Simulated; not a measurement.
`FC(F)(F)B(Cl)Cl`. The species carries charge 0 and has multiplicity 1.

```xyz
7

F     1.100   -1.311   -0.205
C     0.699   -0.079    0.153
F     0.905    0.043    1.473
F     1.506    0.793   -0.457
B    -0.865    0.125   -0.204
Cl   -2.006   -0.906    0.574
Cl   -1.338    1.336   -1.334
```

Question: What are the harmonic wavenumbers in cm⁻¹ at PBE0-D4/def2-TZVP (finite differences of forces, unscaled)? (An estimate is asked.)

Answer: the program gave: 6i, 155, 178, 218, 327, 403, 485, 543, 597, 713, 940, 1047, 1140, 1181, 1333.

Wall time of a run on this molecule: PBE0-D4/def2-TZVP vibrational analysis, 2.5 min. It ran on 4 threads of Arm Neoverse V1. Shared host; development build.
